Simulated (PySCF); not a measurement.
## Bh(75+): ionisation energy

Bh(75+) [Ar] 3d10 4s2 4p2 [4p1/2^2, M_J = 0] → Bh(76+) [Ar] 3d10 4s2 4p1 [4p1/2^1, M_J = 1/2], as a difference of total energies. Computed with PySCF 2.14 in an even-tempered Gaussian basis (15 s from 16 bohr⁻², ratio 2.8; 14 p from 21 bohr⁻², ratio 2.8; 8 d from 38 bohr⁻², ratio 2.8; 4 f from 86 bohr⁻², ratio 3), with the two-component X2C-1e Hamiltonian. Correlated levels: [Ne] frozen; the 60 highest virtual spinors dropped. "Screened" scales the spin-orbit matrix elements by Boettger's factors to mimic the two-electron term; Breit and QED terms are absent.

```tsv
method	ionisation energy (eV)
GHF (spin-free)	6098.1
GMP2 (spin-free)	6099.2
GHF (screened spin-orbit)	6628.3
GMP2 (screened spin-orbit)	6629.8
```

Breit and QED terms and the two-electron picture change are absent.

The spin-free rows relax to the high-spin LS determinant and lack the spin-orbit shift.

The labels give the starting determinants; with spin-orbit coupling the two ends relaxed to ⟨J²⟩ = 0.00, ⟨L²⟩ = 1.54, ⟨S²⟩ = 1.54 and ⟨J²⟩ = 0.75, ⟨L²⟩ = 2.29, ⟨S²⟩ = 1.04.

For comparison: 6650 ± 100 eV (theoretical estimate listed by NIST; NIST Atomic Spectra Database, ionization energies).
